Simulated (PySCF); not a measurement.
A fit for the ¹⁷O shielding

GIAO PBE0/pcSseg-1 on GFN2-xTB geometries (PySCF 2.14, gas phase, non-relativistic):

```csv
SMILES,Hirshfeld charge (e) of O,σ(O) (ppm)
C#C[SiH2][Si@H]([SiH2]C)[SiH2]C=O,-0.187,-600.9
C[SiH2][Si@H]([SiH2]S)[SiH2]C=O,-0.148,-531.0
C[SiH2][Si@H]([SiH2]P)[SiH2]C=O,-0.166,-552.0
C[SiH2][Si@H]([SiH2]Cl)[SiH2]C=O,-0.152,-528.4
C[SiH2][Si@@H]([SiH3])[SiH2]C=O,-0.178,-589.0
C[SiH2][Si@H]([SiH2]N)[SiH2]C=O,-0.180,-582.8
C[SiH2][Si@H]([SiH2]F)[SiH2]C=O,-0.149,-519.8
```

Question: Fit σ(O) as a line in the Hirshfeld charge of O. How well does it hold?

Answer: σ = -227.3 + 1994.0 x, with x in e; correlation +0.98, rms deviation 5.3 ppm, largest 8.6 ppm at `C[SiH2][Si@H]([SiH2]S)[SiH2]C=O`. A charge says how many electrons sit at the atom, not how easily they circulate, so such a line holds only within like compounds.

Question: A further member, `C[SiH2][SiH]([SiH2]C)[SiH2]C=O`, has x = -0.174. What does the line predict, and what does the calculation give?

Answer: The line gives -574.3 ppm; the calculation -586.7 ppm, a difference of -12.4 ppm, outside the usual scatter of the fit.

Timing: 8 timed runs behind this (PBE0/pcSseg-1 NMR shielding; inputs of 19 to 22 atoms) needed 42 to 62 s of wall time each (median 55 s), on one thread of Arm Neoverse V2. The hosts were shared with other jobs, which can slow a run.
